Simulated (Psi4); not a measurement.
pyrrole (C$_{4}$H$_{5}$N), singlet, at a GFN2-xTB geometry.

The Psi4 input:
```
memory 2 GB

molecule {
0 1
  H     0.02331855   -0.00569419    2.12133513
  N     0.01225989   -0.00299376    1.11530690
  C    -0.00104268    1.10746771    0.33287593
  C     0.00829435   -1.10923850    0.32682311
  C    -0.01369937    0.70723215   -0.97433836
  C    -0.00776355   -0.70199109   -0.97818631
  H    -0.00054049    2.09153871    0.75876769
  H     0.01709616   -2.09558146    0.74733455
  H    -0.02586159    1.34596924   -1.83515419
  H    -0.01456440   -1.33609757   -1.84247771
}

set basis 6-31g
set freeze_core true

energy('mp2')
print_variables()
```

What does this run give for the nuclear repulsion energy, MP2 correlation energy, number of basis functions, total energy?


| Property | Value |
|---|---|
| nuclear repulsion energy | 162.3121 Eh |
| MP2 correlation energy | -0.4519 Eh |
| number of basis functions | 55 |
| total energy | -209.1807 Eh |
